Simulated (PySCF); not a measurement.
F3Sb, triplet, geometry from GFN2-xTB (a higher spin typed on purpose: the molecule's ground state is a closed-shell singlet, but at this planar triplet geometry and this level the singlet run lies above the triplet) (all electrons, no relativity). Base run: B3LYP/STO-3G (PySCF).

Geometry (Å):
```xyz
4

Sb    -0.0919     0.0566     0.0558
F     -1.7149    -1.4390    -0.0756
F      0.7789     2.0107     0.6421
F      1.4565    -0.8927    -0.8829
```
Charge 0, spin multiplicity 3.
Orbitals are unrestricted.
All else is at PySCF's defaults.
Base energy -6548.43354 Eh.

The base run was repeated with changes; each row names its change, and settings that it needs were set with it.

| change | ΔE vs base (kcal/mol) | <S^2> | SCF cycles | outcome |
|---|---|---|---|---|
| base | 0.000 | 2.034 | 11 | converged |
| charge = 0; multiplicity = 7; reference = restricted open-shell | - | - | 50 | not converged |
| charge = 1; multiplicity = 4; reference = restricted open-shell | - | - | 50 | not converged |
| charge = 1; multiplicity = 4 | ___ | ___ | 41 | converged |
| charge = 1; multiplicity = 2 | 135.6 | 0.815 | 14 | converged |
| charge = 0; multiplicity = 5 | 118.9 | 6.025 | 40 | converged |
| charge = 2; multiplicity = 3; reference = restricted open-shell | - | - | 50 | not converged |
| charge = 0; multiplicity = 1 | 26.31 | 0.000 | 14 | converged |
| charge = 0; multiplicity = 7 | - | - | 50 | not converged |
| charge = 0; multiplicity = 5; reference = restricted open-shell | - | - | 50 | not converged |
| charge = 1; multiplicity = 2; reference = restricted open-shell | ___ | 0.750 | 12 | converged |
| charge = 2; multiplicity = 3 | 482.7 | 2.198 | 27 | converged |
| reference = restricted open-shell | 2.81 | 2.000 | 12 | converged |
| charge = -1; multiplicity = 2; reference = restricted open-shell | 70.9 | 0.750 | 18 | converged |
| charge = -1; multiplicity = 2 | 77.9 | 0.750 | 16 | converged |

Q: What belongs in the gaps?

A: 
- charge = 1; multiplicity = 4, ΔE vs base (kcal/mol): 173.2
- charge = 1; multiplicity = 4, <S^2>: 3.766
- charge = 1; multiplicity = 2; reference = restricted open-shell, ΔE vs base (kcal/mol): 139.4

Open shells are given as the SCF converged; they aren't shown to be the lowest states, and a large step between rows can be another state. The unrestricted anion (77.9 kcal/mol) converged on a higher solution: the lowest unrestricted one cannot lie above the restricted open-shell one (70.9 kcal/mol).

All states are at the same geometry, so the differences are vertical. Another spin state of an ion may lie lower. Anions depend strongly on diffuse functions, and one that lies above the neutral species isn't bound at this level. A row whose <S^2> is well above S(S+1) is a mixture of spin states.
